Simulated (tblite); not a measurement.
Computed with GFN2-xTB (tblite): harmonic, unscaled wavenumbers at the GFN2-xTB geometry, gas phase. Against measured fundamentals such values can be off by several per cent, at times by over 20. Modes of hydrogen on silicon can be 10 to 20 % off. One conformer each. Open shells enter through the occupations alone, without spin polarisation, and single modes of such species can be off by tens of per cent. Thermal functions are those of the rigid rotor and harmonic oscillator, without mixing of conformers.

Question: Order these by their ideal-gas entropy at 500 K and 1 bar, highest first (J/(mol K)).
A. `[H]/N=C/[C@@](C)(NC)[SiH2]C`
B. `[SiH2]1[Si@@H](C(C)=C)[SiH2]C=CC1`
C. `[CH2]SCC12CC(C1)C2` [radical]
D. `CN(C)[Si@H]1CCN1C`
E. `C=N[C]1C=CC=C1` [radical]
F. `Cl[SiH]1OCCO1`

Answer: B (616.6), A (557.5), D (539.9), C (484.0), F (410.7), E (403.0).

| SMILES | atoms | mass (u) | symmetry number | modes under 300 cm⁻¹ | ZPE (kJ/mol) | S translation (J/(mol K)) | S rotation | S vibration | S spin | S | Cp |
| --- | --- | --- | --- | --- | --- | --- | --- | --- | --- | --- | --- |
| C=C(C)[Si@H]1[SiH2]C=CC[SiH2]1 | 23 | 170.04 | 1 | 9 | 446.1 | 183.7 | 134.6 | 298.4 | 0.0 | 616.6 | 313.4 |
| [H]/N=C/[C@@](C)(NC)[SiH2]C | 22 | 130.09 | 1 | 10 | 478.7 | 180.3 | 128.1 | 249.1 | 0.0 | 557.5 | 271.4 |
| CN(C)[Si@H]1CCN1C | 22 | 130.09 | 1 | 10 | 490.9 | 180.3 | 127.6 | 231.9 | 0.0 | 539.9 | 258.2 |
| [CH2]SCC12CC(C1)C2 | 19 | 127.06 | 1 | 5 | 414.9 | 180.0 | 126.4 | 171.8 | 5.8 | 484.0 | 228.1 |
| Cl[SiH]1OCCO1 | 11 | 123.97 | 1 | 4 | 194.6 | 179.7 | 121.8 | 109.2 | 0.0 | 410.7 | 147.9 |
| C=N[C]1C=CC=C1 | 13 | 92.05 | 1 | 3 | 258.1 | 176.0 | 118.8 | 102.4 | 5.8 | 403.0 | 165.4 |

Entropies and Cp are for 500 K and 1 bar.

Timing: 6 timed runs behind this (GFN2-xTB harmonic vibrations; inputs of 11 to 23 atoms) needed 0.23 to 2.6 s of wall time each (median 0.79 s), on one thread of various Arm Neoverse processors. The hosts were shared, so the times are rough.
